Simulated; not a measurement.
Computed with an electronic-structure code.

A structure relaxed at PBE0-D4/def2-TZVP, charge 0, multiplicity 1:

```json
{"atom": "N1", "x (Å)": "1.829", "y (Å)": "0.465", "z (Å)": "-0.106"}
{"atom": "C2", "x (Å)": "0.876", "y (Å)": "-0.333", "z (Å)": "0.008"}
{"atom": "F3", "x (Å)": "1.182", "y (Å)": "-1.640", "z (Å)": "0.135"}
{"atom": "Si4", "x (Å)": "-1.001", "y (Å)": "-0.039", "z (Å)": "0.035"}
{"atom": "H5", "x (Å)": "1.494", "y (Å)": "1.421", "z (Å)": "-0.195"}
{"atom": "H6", "x (Å)": "-1.549", "y (Å)": "-0.529", "z (Å)": "1.322"}
{"atom": "H7", "x (Å)": "-1.209", "y (Å)": "1.424", "z (Å)": "-0.103"}
{"atom": "H8", "x (Å)": "-1.621", "y (Å)": "-0.768", "z (Å)": "-1.096"}
```

Q: Give its formula and SMILES.

A: CH4FNSi, `N=C(F)[SiH3]`.

Q: Point group (tolerance 0.08 Å, 0.16 Å for H)?

A: Cs.

Q: Summarise the bond lengths by kind.

A: 1 × C–N 1.248 Å; 1 × H–N 1.016 Å; 1 × C–F 1.349 Å; 1 × C–Si 1.900 Å; 3 × H–Si 1.482 to 1.483 Å.

Wall-clock times of runs on this molecule (8 atoms): PBE0-D4/def2-TZVP relaxation, 19 s; PBE0-D4/def2-TZVP vibrational analysis, 77 s. They ran on 2 threads of Arm Neoverse V2. The hosts were shared, so the times are rough. The program was a development build.
